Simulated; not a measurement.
At52+, configuration [Ar] 3d10 4s2 4p3.

Method: Dirac Kohn-Sham, LB94 model potential, spin-unpolarised, spherical densities, finite nucleus; open shells fill j = l - 1/2 first; Fermi nuclear charge, rms radius 5.5391 fm; computed with a radial shooting solver on a logarithmic mesh with Libxc functionals.

Energy parts (hartree):
part                   energy
kinetic            25015.7698
electron-nucleus  -49422.4894
Hartree             3832.5169
(The LB94 potential has no energy functional, so no total or exchange-correlation energy is given.)

Orbitals (lengths in bohr, moments of r in powers of bohr; r(max) is where P^2 peaks):
| orbital | occ. | eigenvalue (hartree) | <1/r> | r(max) | <r^4> |
|---|---|---|---|---|---|
| 1s1/2 | 2 | -3632.652 | 107.2 | 0.009295 | 2.940e-07 |
| 2s1/2 | 2 | -744.2776 | 26.75 | 0.05447 | 0.00004108 |
| 2p1/2 | 2 | -720.9522 | 26.74 | 0.03953 | 0.00002391 |
| 2p3/2 | 4 | -624.4197 | 20.87 | 0.04761 | 0.00004023 |
| 3s1/2 | 2 | -256.4139 | 9.939 | 0.1523 | 0.001383 |
| 3p1/2 | 2 | -245.9298 | 9.867 | 0.1414 | 0.001177 |
| 3p3/2 | 4 | -223.4267 | 8.332 | 0.1572 | 0.001685 |
| 3d3/2 | 4 | -206.5756 | 8.225 | 0.1211 | 0.001063 |
| 3d5/2 | 6 | -201.7628 | 7.892 | 0.1254 | 0.001181 |
| 4s1/2 | 2 | -124.3211 | 4.817 | 0.3213 | 0.01944 |
| 4p1/2 | 2 | -119.7660 | 4.756 | 0.3152 | 0.01881 |
| 4p3/2 | 1 | -112.1114 | 4.215 | 0.3399 | 0.02449 |

The highest occupied level is 4p3/2 at -3050.7 eV. Summed over all electrons, <r^2> = 1.140 bohr^2, which gives a Langevin (diamagnetic) susceptibility term of -0.903 x 10^-6 cm^3/mol.

Cost: the calculation behind this took 0.14 s (wall time) on one thread (processor not recorded).
